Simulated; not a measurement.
Reactions of `[SH][InH2]`.

Isolated molecules relaxed with PBE0-D4/def2-TZVP; ΔE leaves out vibrations. CCSD(T)/CBS adds triple-zeta CCSD(T) − MP2 to the extrapolated MP2 energy (def2 sets, frozen cores). This one scheme is used for every species, atoms too. DFT in def2-TZVPP. Open shells (•) are unrestricted, without spin–orbit coupling. Spin–orbit coupling would lower the free atoms: a little for S; strongly for In. Elements past krypton have def2 core potentials. For As, Ga, Ge, In, Se, Sn outer-core shells are correlated without core-valence functions, so the limit isn't a true one: a few kJ/mol of doubt a bond, and 10 to 20 or more in all where bonds break to atoms. Scalar relativity is left out up to krypton. Each species was taken in one conformer, which may not be the lowest.

```json
{"reaction": "`[SH][InH2]` + `[F][Ga]([F])[SiH3]` → `[SiH3][InH2]` + `[F][Ga]([F])[SH]`", "CCSD(T)/CBS(def2) (kJ/mol)": "27"}
{"reaction": "`[SH][InH2]` + `O=[CH][SnH2][OH]` → `[OH][InH][SH]` + `O=[CH][SnH3]`", "CCSD(T)/CBS(def2) (kJ/mol)": "?"}
{"reaction": "`[SH][InH2]` + `[CH3][GeH]([SiH3])[Cl]` → `[CH3][InH][SH]` + `[SiH3][GeH2][Cl]`", "CCSD(T)/CBS(def2) (kJ/mol)": "?"}
{"reaction": "`[SH][InH2]` + `C[NH][GeH3]` → `C[N]([GeH3])[InH2]` + H₂S", "CCSD(T)/CBS(def2) (kJ/mol)": "63"}
{"reaction": "`[SH][InH2]` + CH₃SH → `C[S][InH2]` + H₂S", "CCSD(T)/CBS(def2) (kJ/mol)": "7"}
{"reaction": "`[SH][InH2]` → 3 H• + In• + S•", "CCSD(T)/CBS(def2) (kJ/mol)": "1135"}
{"reaction": "`[SH][InH2]` + `C=C[SiH2][AsH2]` → `[AsH2][InH2]` + `C=C[SiH2]S`", "CCSD(T)/CBS(def2) (kJ/mol)": "-2"}
{"reaction": "`[SH][InH2]` + `OBF` → `FB[O][InH2]` + H₂S", "CCSD(T)/CBS(def2) (kJ/mol)": "35"}
{"reaction": "`[SH][InH2]` + `CC(C)(C)N` → `CC(C)(C)[NH][InH2]` + H₂S", "CCSD(T)/CBS(def2) (kJ/mol)": "?"}
{"reaction": "`[SH][InH2]` + `B[Se]C(C)O` → `C[CH](O)[InH][SH]` + `B[SeH]`", "CCSD(T)/CBS(def2) (kJ/mol)": "10"}
```

(1) Fill in the missing values. (An estimate is asked.)

Largest T1 diagnostic: 0.016, for `O=[CH][SnH3]`.

Answers

(1) The calculation gave: `[SH][InH2]` + `O=[CH][SnH2][OH]` → `[OH][InH][SH]` + `O=[CH][SnH3]`: -14.2 kJ/mol; `[SH][InH2]` + `[CH3][GeH]([SiH3])[Cl]` → `[CH3][InH][SH]` + `[SiH3][GeH2][Cl]`: +9.8 kJ/mol; `[SH][InH2]` + `CC(C)(C)N` → `CC(C)(C)[NH][InH2]` + H₂S: +73.8 kJ/mol.

Wall times of runs on species here (3 to 18 atoms): PBE0-D4/def2-TZVPP single point (25 runs), 0.25 to 6.5 s each on 2 to 4 threads, plus one NVIDIA H100 GPU for 3 of the runs; PBE0-D4/def2-TZVP relaxation (25 runs), 0.6 s to 4 min each on 2 to 4 threads, plus one NVIDIA H100 GPU for 3 of the runs; CCSD(T)/def2-TZVPP single point (25 runs), 0.3 s to 10 min each on 2 to 4 threads, plus one NVIDIA H100 GPU for 4 of the runs; PBE0-D4/def2-TZVP vibrational analysis (20 runs), 2.9 s to 5.1 min each on 2 to 4 threads, plus one NVIDIA H100 GPU for one of the runs. They ran on various AMD EPYC, Arm Neoverse and Intel Xeon processors (where recorded). Some hosts and some GPUs were shared with other jobs. The program was a development build.
